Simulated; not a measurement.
Two structures of CH3BClFO, singlet, reached by relaxing down either side of one saddle point (PBE0-D4/def2-TZVP). Energies are electronic, without zero-point energy. Computed with an electronic-structure code (basis: def2-TZVPP and def2-QZVPP); correlated methods freeze the cores. Extrapolation: Hartree–Fock as exp(−7.88 √X), correlation as X^−2.97. First:

B1  (0.102, -1.236, -0.326)
F2  (0.393, -0.917, -1.581)
O3  (-0.138, -0.314, 0.609)
C4  (-0.101, 1.079, 0.338)
H5  (0.147, 1.284, -0.704)
Cl6  (0.033, -2.934, 0.107)
H7  (-1.081, 1.500, 0.569)
H8  (0.645, 1.537, 0.988)
(Å)

Second:

```json
{"atom": "B1", "x (Å)": "-0.1183", "y (Å)": "-0.6537", "z (Å)": "0.5795"}
{"atom": "F2", "x (Å)": "0.9199", "y (Å)": "0.1670", "z (Å)": "-2.7122"}
{"atom": "O3", "x (Å)": "-0.5732", "y (Å)": "-0.4447", "z (Å)": "1.8009"}
{"atom": "C4", "x (Å)": "-0.4136", "y (Å)": "0.7779", "z (Å)": "0.9073"}
{"atom": "H5", "x (Å)": "0.8116", "y (Å)": "-0.5471", "z (Å)": "-2.1325"}
{"atom": "Cl6", "x (Å)": "0.3880", "y (Å)": "-1.9965", "z (Å)": "-0.3814"}
{"atom": "H7", "x (Å)": "-1.3657", "y (Å)": "1.2405", "z (Å)": "0.6679"}
{"atom": "H8", "x (Å)": "0.3513", "y (Å)": "1.4568", "z (Å)": "1.2705"}
```

Question: Which bonds change from the first to the second?

Answer: CH₃BClFO ([CH3][O][B]([F])[Cl]) → CH₂BClO ([Cl][B]1[CH2][O]1) + HF; bonds formed: B1–C4, F2–H5; bonds broken: B1–F2, C4–H5.

Question: Give the saddle point's structure and its height above each. (An estimate is asked for; the value comes from the calculation.)

Answer: Computed: 93.16 kcal/mol above the first and 22.34 kcal/mol above the second (CCSD(T) at an estimated basis limit (MP2 extrapolated from triple and quadruple zeta, plus CCSD(T) − MP2 in triple zeta)).
```json
{"atom": "B1", "x (Å)": "-0.0034", "y (Å)": "-0.7817", "z (Å)": "-0.0135"}
{"atom": "F2", "x (Å)": "0.0317", "y (Å)": "-0.4352", "z (Å)": "-1.6723"}
{"atom": "O3", "x (Å)": "-1.1017", "y (Å)": "-0.3318", "z (Å)": "0.6235"}
{"atom": "C4", "x (Å)": "-0.1108", "y (Å)": "0.7450", "z (Å)": "0.4643"}
{"atom": "H5", "x (Å)": "0.3262", "y (Å)": "0.3681", "z (Å)": "-1.0046"}
{"atom": "Cl6", "x (Å)": "0.9984", "y (Å)": "-2.1788", "z (Å)": "0.2623"}
{"atom": "H7", "x (Å)": "-0.5473", "y (Å)": "1.6075", "z (Å)": "-0.0427"}
{"atom": "H8", "x (Å)": "0.4069", "y (Å)": "1.0069", "z (Å)": "1.3829"}
```

No T1 diagnostic of these runs exceeds 0.013.

Labels in which every atom is bracketed show which atoms are joined, not bond orders.

For scale, one of the runs: CCSD(T)/def2-TZVPP, 208 basis functions (an equivalent command: `dft run in.yaml --threads 4`). The run took 55 s on 4 CPU threads (shared host), with 3 GiB of host memory at its peak.
